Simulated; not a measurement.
## Two structures, one formula

The two ends of one reaction step of CH7ClOSi, singlet (PBE0-D4/def2-TZVP).

A:

```tsv
atom	x (Å)	y (Å)	z (Å)
Si1	-0.5735	-0.4697	-1.5288
H2	0.5864	0.1454	-2.2066
H3	-0.2015	-1.5681	-0.6098
H4	-1.5092	0.5010	-0.9268
Cl5	-1.6538	-1.3951	-3.0485
H6	1.7041	0.4943	0.2839
O7	0.7740	0.7238	0.3523
C8	0.3237	0.4416	1.6643
H9	0.8685	1.0284	2.4100
H10	-0.7287	0.7216	1.7040
H11	0.4100	-0.6232	1.9059
```

B:

| atom | x (Å) | y (Å) | z (Å) |
| --- | --- | --- | --- |
| Si1 | -1.3993 | -0.5329 | -0.6189 |
| H2 | 2.9173 | 1.0062 | -1.3159 |
| H3 | -1.6503 | -1.9055 | -0.1162 |
| H4 | -2.5116 | 0.3720 | -0.2408 |
| Cl5 | -1.2789 | -0.5965 | -2.6529 |
| H6 | 2.2166 | 0.7649 | -1.2177 |
| O7 | 0.0325 | 0.0342 | -0.0807 |
| C8 | 0.3450 | 0.1811 | 1.2882 |
| H9 | 1.3715 | 0.5421 | 1.3610 |
| H10 | -0.3156 | 0.9078 | 1.7730 |
| H11 | 0.2726 | -0.7734 | 1.8208 |

Basis: def2-TZVPP; cores frozen in the correlated methods. B3LYP uses VWN-RPA correlation.

Task: Which structure is lower at CCSD(T), and by how much? (An estimate is asked for; the value comes from the calculation.)

Result: The calculation gives: B, by 0.622 eV (electronic energy, against the other). By their contacts, A is a complex of SiH₃Cl ([SiH3][Cl]) + CH₄O ([CH3][OH]) and B is a complex of CH₅ClOSi ([CH3][O][SiH2][Cl]) + H₂.

All methods give the same order:

```
      method  E(B) − E(A) (eV)
       SPW92            -0.462
      PBE-D4            -0.550
     BLYP-D4            -0.659
   r2SCAN-D4            -0.644
      B97M-V            -0.644
     PBE0-D4            -0.551
    B3LYP-D4            -0.645
  r2SCAN0-D4            -0.622
    BHLYP-D4            -0.646
CAM-B3LYP-D4            -0.636
     wB97X-V            -0.602
     wB97M-V            -0.600
      B2PLYP            -0.655
    PBE-QIDH            -0.602
  RPA on PBE            -0.616
          HF            -0.672
         MP2            -0.691
        CCSD            -0.613
     CCSD(T)            -0.622
```

T1 diagnostic: at most 0.010.

Labels in which every atom is bracketed show which atoms are joined, not bond orders.

For scale, one of the runs: CCSD(T)/def2-TZVPP, 244 basis functions, launched by `dft run in.yaml --threads 4 --pin off --events-out ev --progress --plain --max-ram 9574MiB`. Hardware: 4 CPU threads of an Arm Neoverse V1, shared host. Wall time 100 s; peak host memory 4.7 GiB.
